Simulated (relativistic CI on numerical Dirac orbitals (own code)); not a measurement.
Level scheme of Db LIX

Computed by Dirac-Coulomb-Breit CI, orbitals from a KLI potential per configuration, model QED, unscaled Slater integrals (own radial code, finite nucleus).

Configuration list (outside the closed core [Ar] 3d10): 4s2.4p6.4d10.4f, 4s2.4p6.4d9.4f2, 4s2.4p5.4d10.4f2, 4s2.4p6.4d10.5s, 4s2.4p6.4d10.5p, 4s.4p6.4d10.4f2, 4s2.4p6.4d9.4f.5s, 4s2.4p6.4d10.5d, 4s2.4p6.4d9.4f.5p, 4s2.4p6.4d10.5f, 4s2.4p6.4d10.5g, 4s2.4p5.4d10.4f.5s, 4s2.4p6.4d10.6s, 4s2.4p6.4d9.4f.5f, 4s2.4p6.4d10.6p, 4s2.4p6.4d10.6d, 4s2.4p6.4d10.6f, 4s.4p6.4d10.5s2, 4s2.4p6.4d10.7s, 4s2.4p6.4d10.7p, 4s.4p6.4d10.4f.5p, 4s.4p6.4d10.5s.5d, 4s2.4p6.4d10.8s, 4p6.4d10.4f3, 4p6.4d9.4f4, 4p5.4d10.4f4, 4p6.4d9.4f3.5s. Double excitations out of closed p, d and f shells are left out; levels of such configurations are missing from the list, as are those of other unlisted configurations, and high levels can miss mixing partners. These lack a partner that the ground configuration has and come out too high: 4s2.4p6.4d9.4f.5p, 4s2.4p5.4d10.4f.5s, 4s2.4p6.4d9.4f.5f.

The lowest level is 4s2.4p6.4d10.4f 2F°_5/2, with 100 % of that term; Hund's rules for 4s2.4p6.4d10.4f give 2F° with J = 5/2, in agreement.

| No. | Configuration | Term | J | E (Ry) | % | Next component (%) | jj configuration (%) |
| --- | --- | --- | --- | --- | --- | --- | --- |
| 1 | 4s2.4p6.4d10.4f | 2F° | 5/2 | 0.0000 | 100 |  | 4f5/2 (100) |
| 2 | 4s2.4p6.4d10.4f | 2F° | 7/2 | 2.4089 | 100 |  | 4f7/2 (100) |
| 3 | 4d9.4f2(3H) | 4F | 5/2 | 25.6428 | 35 | 31 4G | 4d5/2^5 4f5/2^2 (99) |
| 4 | 4d9.4f2(3H) | 4F | 3/2 | 25.6684 | 84 | 12 2D | 4d5/2^5 4f5/2^2 (95) |
| 5 | 4d9.4f2(3H) | 4G | 7/2 | 25.9566 | 34 | 23 2F | 4d5/2^5 4f5/2^2 (96) |
| 6 | 4d9.4f2(3H) | 2K | 13/2 | 26.1067 | 45 | 31 4K | 4d5/2^5 4f5/2^2 (100) |
| 7 | 4d9.4f2(3H) | 4H | 9/2 | 26.2904 | 31 | 24 2G | 4d5/2^5 4f5/2^2 (99) |
| 8 | 4d9.4f2(1D) | 2D | 5/2 | 26.4173 | 25 | 23 4F | 4d5/2^5 4f5/2^2 (96) |
| 9 | 4d9.4f2(3H) | 4I | 11/2 | 26.4469 | 31 | 28 2I | 4d5/2^5 4f5/2^2 (99) |
| 10 | 4d9.4f2(3F) | 4D | 3/2 | 26.7481 | 34 | 18 4F | 4d5/2^5 4f5/2^2 (95) |
| 11 | 4d9.4f2(3F) | 4G | 7/2 | 26.7648 | 31 | 24 2F | 4d5/2^5 4f5/2^2 (98) |
| 12 | 4d9.4f2(3F) | 4P | 1/2 | 26.9766 | 54 | 21 4D | 4d5/2^5 4f5/2^2 (94) |
| 13 | 4d9.4f2(3F) | 2H | 9/2 | 27.0503 | 30 | 26 2G | 4d5/2^5 4f5/2^2 (98) |
| 14 | 4d9.4f2(3H) | 4F | 7/2 | 27.9312 | 41 | 24 4D | 4d5/2^5 4f5/2 4f7/2 (99) |
| 15 | 4d9.4f2(1S) | 2D | 5/2 | 28.0346 | 30 | 21 4D | 4d5/2^5 4f5/2^2 (92) |
| 16 | 4d9.4f2(3H) | 4K | 15/2 | 28.2221 | 70 | 25 2K | 4d5/2^5 4f5/2 4f7/2 (100) |
| 17 | 4d9.4f2(3F) | 4F | 9/2 | 28.2284 | 41 | 38 4G | 4d5/2^5 4f5/2 4f7/2 (95) |
| 18 | 4d9.4f2(3H) | 4F | 5/2 | 28.2833 | 46 | 35 2F | 4d5/2^5 4f5/2 4f7/2 (96) |
| 19 | 4d9.4f2(3F) | 4H | 11/2 | 28.4314 | 51 | 30 4G | 4d5/2^5 4f5/2 4f7/2 (99) |
| 20 | 4d9.4f2(1I) | 2G | 7/2 | 28.4800 | 38 | 32 4D | 4d5/2^5 4f5/2 4f7/2 (98) |
| 21 | 4d9.4f2(3F) | 4H | 13/2 | 28.5461 | 37 | 34 2I | 4d5/2^5 4f5/2 4f7/2 (99) |
| 22 | 4d9.4f2(3H) | 2H | 9/2 | 28.7075 | 46 | 31 2G | 4d5/2^5 4f5/2 4f7/2 (99) |
| 23 | 4d9.4f2(1I) | 2L | 17/2 | 28.7404 | 72 | 28 4K | 4d5/2^5 4f5/2 4f7/2 (97) |
| 24 | 4d9.4f2(3F) | 4D | 5/2 | 28.7473 | 33 | 31 2F | 4d5/2^5 4f5/2 4f7/2 (97) |
| 25 | 4d9.4f2(3H) | 4I | 13/2 | 28.7929 | 41 | 27 2K | 4d5/2^5 4f5/2 4f7/2 (100) |
| 26 | 4d9.4f2(1G) | 2H | 11/2 | 28.8444 | 35 | 27 2I | 4d5/2^5 4f5/2 4f7/2 (99) |
| 27 | 4d9.4f2(1G) | 2D | 3/2 | 28.8507 | 57 | 17 2P | 4d5/2^5 4f5/2 4f7/2 (97) |
| 28 | 4d9.4f2(3H) | 4G | 9/2 | 28.8533 | 52 | 21 2H | 4d5/2^5 4f5/2 4f7/2 (98) |
| 29 | 4d9.4f2(3F) | 2G | 7/2 | 28.8744 | 27 | 26 2F | 4d5/2^5 4f5/2 4f7/2 (97) |
| 30 | 4d9.4f2(3F) | 4D | 1/2 | 28.9748 | 45 | 42 2P | 4d5/2^5 4f5/2 4f7/2 (99) |
| 31 | 4d9.4f2(3F) | 4P | 3/2 | 29.2363 | 43 | 32 2D | 4d5/2^5 4f5/2 4f7/2 (97) |
| 32 | 4d9.4f2(3F) | 4H | 11/2 | 29.2647 | 57 | 19 2H | 4d5/2^5 4f5/2 4f7/2 (99) |
| 33 | 4d9.4f2(3P) | 4D | 7/2 | 29.4298 | 33 | 29 2G | 4d5/2^5 4f5/2 4f7/2 (99) |
| 34 | 4d9.4f2(1I) | 2H | 9/2 | 29.4481 | 43 | 35 2G | 4d5/2^5 4f5/2 4f7/2 (97) |
| 35 | 4d9.4f2(1D) | 2D | 5/2 | 29.7015 | 35 | 19 2F | 4d5/2^5 4f5/2 4f7/2 (92) |
| 36 | 4d9.4f2(1I) | 2K | 15/2 | 29.7241 | 58 | 30 4I | 4d5/2^5 4f5/2 4f7/2 (92) |
| 37 | 4d9.4f2(3P) | 4F | 9/2 | 29.8032 | 41 | 30 2G | 4d5/2^5 4f5/2 4f7/2 (98) |
| 38 | 4d9.4f2(1I) | 2I | 13/2 | 29.8644 | 56 | 24 4H | 4d5/2^5 4f5/2 4f7/2 (92) |
| 39 | 4d9.4f2(1I) | 2H | 11/2 | 29.9327 | 51 | 33 2I | 4d5/2^5 4f5/2 4f7/2 (94) |
| 40 | 4d9.4f2(3P) | 4F | 7/2 | 30.0099 | 53 | 31 2F | 4d5/2^5 4f5/2 4f7/2 (97) |
| 41 | 4d9.4f2(3P) | 2P | 1/2 | 30.0643 | 44 | 30 4P | 4d5/2^5 4f5/2 4f7/2 (92) |
| 42 | 4d9.4f2(3P) | 2P | 3/2 | 30.1109 | 32 | 23 4D | 4d5/2^5 4f5/2 4f7/2 (98) |
| 43 | 4d9.4f2(3P) | 4P | 5/2 | 30.2023 | 39 | 38 2F | 4d5/2^5 4f5/2 4f7/2 (98) |
| 44 | 4d9.4f2(3H) | 4G | 5/2 | 30.3251 | 38 | 24 2D | 4d5/2^5 4f5/2 4f7/2 (78) |
| 45 | 4d9.4f2(3H) | 4K | 17/2 | 30.6244 | 72 | 28 2L | 4d5/2^5 4f7/2^2 (97) |
| 46 | 4d9.4f2(3H) | 2F | 7/2 | 30.8496 | 57 | 13 2G | 4d5/2^5 4f7/2^2 (97) |
| 47 | 4d9.4f2(3P) | 2D | 3/2 | 30.9866 | 34 | 27 4F | 4d5/2^5 4f5/2 4f7/2 (71) |
| 48 | 4d9.4f2(3F) | 4H | 13/2 | 30.9939 | 54 | 41 2I | 4d5/2^5 4f7/2^2 (96) |
| 49 | 4d9.4f2(1I) | 2G | 7/2 | 31.0240 | 53 | 31 4H | 4d5/2^5 4f5/2 4f7/2 (75) |
| 50 | 4d9.4f2(1G) | 2H | 11/2 | 31.0747 | 49 | 38 4G | 4d5/2^5 4f7/2^2 (98) |
| 51 | 4d9.4f2(1G) | 2G | 9/2 | 31.2676 | 52 | 30 4F | 4d5/2^5 4f7/2^2 (98) |
| 52 | 4d9.4f2(3H) | 4I | 15/2 | 31.3216 | 50 | 42 2K | 4d5/2^5 4f7/2^2 (92) |
| 53 | 4d9.4f2(3H) | 2H | 11/2 | 31.4093 | 46 | 34 4G | 4d5/2^5 4f7/2^2 (94) |
| 54 | 4d9.4f2(3F) | 2P | 3/2 | 31.4410 | 44 | 33 2D | 4d5/2^5 4f7/2^2 (94) |
| 55 | 4d9.4f2(3F) | 2D | 5/2 | 31.5010 | 47 | 25 2F | 4d5/2^5 4f7/2^2 (97) |
| 56 | 4d9.4f2(3H) | 4H | 13/2 | 32.0470 | 45 | 42 2I | 4d5/2^5 4f7/2^2 (95) |
| 57 | 4d9.4f2(1D) | 2F | 7/2 | 32.1757 | 50 | 22 4D | 4d5/2^5 4f7/2^2 (97) |
| 58 | 4d9.4f2(1D) | 2G | 9/2 | 32.2171 | 44 | 40 4F | 4d5/2^5 4f7/2^2 (98) |
| 59 | 4d9.4f2(3P) | 2P | 1/2 | 32.4927 | 55 | 25 2S | 4d5/2^5 4f7/2^2 (97) |
| 60 | 4d9.4f2(1D) | 2P | 3/2 | 32.6096 | 41 | 34 2D | 4d5/2^5 4f7/2^2 (97) |
| 61 | 4d9.4f2(1I) | 2H | 9/2 | 32.6654 | 32 | 31 4F | 4d5/2^5 4f7/2^2 (84) |
| 62 | 4d9.4f2(3H) | 4F | 7/2 | 32.9765 | 25 | 21 2G | 4d5/2^5 4f7/2^2 (73) |
| 63 | 4d9.4f2(3P) | 4P | 5/2 | 33.2116 | 30 | 27 2D | 4d5/2^5 4f7/2^2 (83) |
| 64 | 4d9.4f2(1S) | 2D | 5/2 | 33.4207 | 64 | 13 4D | 4d5/2^5 4f7/2^2 (91) |
| 65 | 4d9.4f2(3H) | 4K | 11/2 | 33.7369 | 64 | 30 2I | 4d3/2^3 4d5/2^6 4f5/2^2 (99) |
| 66 | 4d9.4f2(1D) | 2F | 5/2 | 34.1721 | 49 | 31 4G | 4d3/2^3 4d5/2^6 4f5/2^2 (98) |
| 67 | 4d9.4f2(3H) | 4I | 9/2 | 34.3285 | 47 | 42 2H | 4d3/2^3 4d5/2^6 4f5/2^2 (99) |
| 68 | 4d9.4f2(3F) | 4H | 7/2 | 34.6652 | 51 | 42 2G | 4d3/2^3 4d5/2^6 4f5/2^2 (94) |
| 69 | 4d9.4f2(3F) | 2P | 1/2 | 34.8175 | 58 | 23 4D | 4d3/2^3 4d5/2^6 4f5/2^2 (95) |
| 70 | 4d9.4f2(1S) | 2D | 3/2 | 35.9963 | 42 | 31 4F | 4d3/2^3 4d5/2^6 4f5/2^2 (78) |

Energies count from the lowest computed level; ° marks odd parity. Percentages are summed over parent terms; the parents shown are those of the largest component, closed shells are left out there. Filled j subshells are mostly left out of the jj labels.

The mean weight of the leading LS term, summed over parents, in these 70 levels is 47 %, and that of the leading jj configuration (from the same eigenvectors) 95 %, so jj coupling describes them better and the LS labels are nominal.

At this charge energies of transitions that change n are usually good to better than 1 %, and those within a shell (Δn = 0) to a few per cent.

LS names give the leading component of a level, which can be under half, so a name can repeat, a term be missing and a line seem to break the LS rules.

Cost: the run behind this took 4.3 s on one thread of Intel Xeon Platinum 8223CL (Skylake/Cascade Lake). The host was shared with other jobs, which can slow a run.
